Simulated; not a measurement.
Consider the redistribution: `C[S][InH2]` + `C[CH](F)[ZnH]` → `C[CH](F)[InH2]` + `C[S][ZnH]`.

Calculated with an electronic-structure code (gas phase, PBE0-D4/def2-TZVP geometries, no zero-point term in ΔE). CCSD(T)/CBS adds triple-zeta CCSD(T) − MP2 to the extrapolated MP2 energy (def2 sets, frozen cores). Functionals use def2-TZVPP. Elements past krypton have def2 core potentials. For In outer-core shells are correlated without core-valence functions, which leaves a few kJ/mol of doubt a bond. Scalar relativity is left out up to krypton.

`C[S][InH2]`:

```xyz
8

C    -0.263   -0.686    1.251
S     0.831   -1.006   -0.168
In    0.391    0.820   -1.622
H    -0.951   -1.524    1.362
H    -0.838    0.231    1.126
H     0.344   -0.603    2.152
H    -0.777    1.922   -1.009
H     1.262    0.847   -3.093
```

`C[CH](F)[ZnH]`:

Cartesian coordinates in Å:
```
C -0.074 -0.098 1.140
C 0.522 -0.150 -0.246
F 1.568 0.800 -0.314
Zn -0.698 0.255 -1.753
H -0.549 0.863 1.348
H -0.835 -0.878 1.247
H 0.692 -0.268 1.904
H 1.003 -1.125 -0.391
H -1.628 0.600 -2.935
```

`C[CH](F)[InH2]`:

Z-matrix (Å, degrees):
```
C
C 1 1.503
H 1 1.095 2 111.0
H 1 1.092 2 111.9 3 -121.1
H 1 1.094 2 109.8 3 119.2
F 2 1.414 1 108.7 3 56.9
In 2 2.197 1 116.7 3 171.8
H 2 1.094 1 110.5 3 -58.9
H 7 1.726 2 121.1 1 146.8
H 7 1.729 2 117.1 1 -36.9
```

`C[S][ZnH]`:

Cartesian coordinates in Å:
```
C -0.431 -1.037 0.197
S -1.054 0.495 -0.575
Zn 0.644 1.833 -0.393
H -0.196 -0.891 1.251
H 0.441 -1.429 -0.326
H -1.234 -1.770 0.122
H 1.830 2.799 -0.277
```

```json
{"level": "PBE-D4", "ΔE (kcal/mol)": "3.5"}
{"level": "r2SCAN-D4", "ΔE (kcal/mol)": "3.0"}
{"level": "B2PLYP", "ΔE (kcal/mol)": "2.9"}
{"level": "PBE", "ΔE (kcal/mol)": "3.4"}
{"level": "r2SCAN", "ΔE (kcal/mol)": "3.0"}
{"level": "PBE0", "ΔE (kcal/mol)": "2.7"}
{"level": "SCS-MP2/def2-TZVPP", "ΔE (kcal/mol)": "2.6"}
{"level": "HF/def2-QZVPP", "ΔE (kcal/mol)": "0.4"}
```

(1) What does CCSD(T)/CBS give? (Best estimate.)

Largest T1 diagnostic among the species: 0.014.

Results:

(1) The program gave: +2.2 kcal/mol. The listed levels differ from it by 1.3, 0.8, 0.7, 1.2, 0.8, 0.5, 0.4, -1.8 kcal/mol.

In def2-TZVPP, CCSD(T) changes the Hartree–Fock value by +1.9 kcal/mol (the triples alone add +0.4 kcal/mol) and MP2 by +2.3 kcal/mol. From PBE to PBE0 (25 % exact exchange), in def2-TZVPP and without D4, ΔE moves by −0.7 kcal/mol.

Wall times of runs on species here (7 to 10 atoms): PBE-D4/def2-TZVPP single point (4 runs), 1.2 to 5.5 s each on 2 to 4 threads; PBE0-D4/def2-TZVPP single point (4 runs), 1.5 to 6 s each on 2 to 4 threads; r2SCAN-D4/def2-TZVPP single point (4 runs), 2.6 to 10 s each on 2 to 4 threads; PBE0-D4/def2-TZVP relaxation (4 runs), 11 s to 1.8 min each on 2 to 4 threads; PBE0-D4/def2-TZVP vibrational analysis (3 runs), 43 s to 3.7 min each on 2 to 4 threads; CCSD(T)/def2-TZVPP single point (2 runs), 6.5 to 12 min each on 2 threads. They ran on various AMD EPYC and Arm Neoverse processors (where recorded). Some hosts were shared, and the program was a development build.
